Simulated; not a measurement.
Trial structure: [disiloxane]+ (intended: bonds 6 H–Si, 2 O–Si), torsions set: Si1-O2-Si3-H7 = 90 deg, H4-Si1-O2-Si3 = 0 deg.

```xyz
9

Si     1.4992    -0.0964     0.5525
O     -0.0756     0.1173     0.2363
Si    -1.5112     0.1118    -0.5152
H      2.0346    -0.7342    -0.6473
H      2.0853     1.2201     0.7933
H      1.6021    -0.9518     1.7323
H     -2.1823    -1.1417    -0.1794
H     -1.1861     0.2072    -1.9358
H     -2.2660     1.2678    -0.0368
```
Charge +1, spin multiplicity 2.

Calculation: PBE/def2-TZVP, unrestricted.

After 35 energy evaluations the energy has fallen by 7.91 kcal/mol and the intended bonds are there. The end point (C2v): minimum. The set torsions now read 126, -1°.

Final geometry:
Distances (Å): Si1–O2 1.669, Si1–H4 1.480, Si1–H5 1.519, Si1–H6 1.517, O2–Si3 1.669, Si3–H7 1.518, Si3–H8 1.480, Si3–H9 1.517; angles (°): O2–Si1–H4 112.5, O2–Si1–H5 103.2, O2–Si1–H6 103.6, H4–Si1–H5 116.0, H4–Si1–H6 116.3, H5–Si1–H6 103.7, Si1–O2–Si3 155.3, O2–Si3–H7 103.3, O2–Si3–H8 112.5, O2–Si3–H9 103.6, H7–Si3–H8 116.0, H7–Si3–H9 103.7, H8–Si3–H9 116.3.

At the end point <S²> = 0.75. Bonds are judged by distance (1.2 times the sum of covalent radii, 1.32 for bridging hydrogen, 1.5 where pieces are held stiffly; atoms across a flat four-ring of two O, N, S or halogen bridges, and doubly bridged s-block atoms, are not joined).
